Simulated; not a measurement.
Reactions of `O=C=[N][InH2]`.

Program: an electronic-structure code. Geometries: PBE0-D4/def2-TZVP. ΔE: electronic, gas phase. CCSD(T)/CBS adds triple-zeta CCSD(T) − MP2 to the extrapolated MP2 energy (def2 sets, frozen cores). This one scheme is used for every species, atoms too. Open shells (•) are unrestricted, without spin–orbit coupling. Spin–orbit coupling would lower the free atoms: a little for C, O; strongly for In. Elements past krypton have def2 core potentials. Bonds to Ge, In, Se are less sure, by a few kJ/mol each and by 10 to 20 or more in all where they break to atoms, as the def2 sets lack core-valence functions. Scalar relativity is left out up to krypton. One conformer a species, not always the lowest.

(1) Order these by ΔE at CCSD(T)/CBS, lowest first. (Best estimate.)
A. `O=C=[N][InH2]` + `[SiH3]N[SiH3]` → `[SiH3][N]([SiH3])[InH2]` + `N=C=O`
B. `O=C=[N][InH2]` + `C[SiH2]O` → `[CH3][InH2]` + `O=C=N[SiH2]O`
C. `O=C=[N][InH2]` → C• + 2 H• + In• + N• + O•
D. `O=C=[N][InH2]` + `[CH3][AlH][SiH2]F` → `F[SiH2][InH2]` + `[CH3][AlH][N]=C=O`
E. `O=C=[N][InH2]` + `C[NH][GeH3]` → `C[NH][InH2]` + `O=C=[N][GeH3]`
F. `O=C=[N][InH2]` → `[InH2]`• + `[N]=C=O`•
G. `O=C=[N][InH2]` + H₂Se → `[SeH][InH2]` + `N=C=O`

Largest T1 diagnostic: 0.026, for `[N]=C=O`•, so its coupled-cluster energy is less sure.

## Answers

(1) D (-93.6 kJ/mol), G (-40.5 kJ/mol), B (+3.0 kJ/mol), E (+16.5 kJ/mol), A (+33.7 kJ/mol), F (+425.5 kJ/mol), C (+2155.7 kJ/mol).

Wall times of runs on species here (3 to 12 atoms): PBE0-D4/def2-TZVP relaxation (17 runs), 3.7 to 73 s each; PBE0-D4/def2-TZVP vibrational analysis (17 runs), 4.5 s to 3.5 min each. They ran on 2 to 4 threads of various AMD EPYC, Arm Neoverse and Intel Xeon processors (where recorded). Some hosts were shared, and the program was a development build.
